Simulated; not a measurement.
Calculation: frozen-core CCSD(T)/cc-pVTZ // PBE-D3(BJ)/def2-TZVP.

Input:
```yaml
crystal:
  periodic: [false, false, false]
  atoms:
    - { symbol: B, position_ang: [1.564376, 0.178977, 0.027363] }
    - { symbol: C, position_ang: [0.051527, 0.151276, -0.17801] }
    - { symbol: C, position_ang: [-1.306042, -0.310436, 0.174111] }
    - { symbol: O, position_ang: [0.33158, 0.945175, -1.10764] }
    - { symbol: H, position_ang: [2.030141, 0.997383, 0.771297] }
    - { symbol: H, position_ang: [2.239224, -0.626199, -0.552649] }
    - { symbol: H, position_ang: [-1.508737, -0.04737, 1.224386] }
    - { symbol: H, position_ang: [-2.070721, 0.121689, -0.484959] }
    - { symbol: H, position_ang: [-1.331349, -1.410494, 0.126101] }
basis:
  gaussian: { orbitals: cc-pVTZ }
correlation:
  method: ccsd_t
```

Output:

```
Functional definition: HF
1088 factors; integrals over basis functions are off by at most 1.1e-3 eV
mean field evaluation 1: about -4846.6836 eV, gradient 3.3e1 eV
mean field evaluation 2: about -4846.6857 eV, gradient 3.3e1 eV
mean field evaluation 4: about -4849.4001 eV, gradient 5.5e0 eV
mean field evaluation 8: about -4849.4909 eV, gradient 1.6e-1 eV
mean field evaluation 16: about -4849.4821 eV, gradient 1.2e0 eV
mean field -4849.49118565 eV, -178.2155139696 hartree, gradient 3.6e-6 eV, S^2 0.000000; 0 other end points of the search recorded, 0 dependent functions left out
4 core orbitals not correlated
reference -4849.49118565 eV, -178.2155139696 hartree; 11, 11 occupied and 175, 175 virtual orbitals, 1088 factors
second order -18.31587750 eV of doubles, -0.00000000 eV of singles
cycle   1  -18.36512011 eV  change   -4.9e-2 eV  update   1.2e-1
cycle   2  -18.91001796 eV  change   -5.4e-1 eV  update   4.3e-2
cycle   3  -19.07893874 eV  change   -1.7e-1 eV  update   2.4e-2
cycle   4  -19.06269293 eV  change    1.6e-2 eV  update   6.9e-3
cycle   5  -19.06038756 eV  change    2.3e-3 eV  update   3.1e-3
cycle   6  -19.06151708 eV  change   -1.1e-3 eV  update   8.6e-4
cycle   7  -19.06103819 eV  change    4.8e-4 eV  update   3.3e-4
cycle   8  -19.06100072 eV  change    3.7e-5 eV  update   1.1e-4
cycle   9  -19.06106432 eV  change   -6.4e-5 eV  update   4.2e-5
cycle  10  -19.06104626 eV  change    1.8e-5 eV  update   1.5e-5
perturbative correction -0.84415828 eV, -0.0310222448 hartree
Total energy: -4869.39639020 eV, -178.9470167444 hartree
```

Cost: roughly 50 core-seconds.
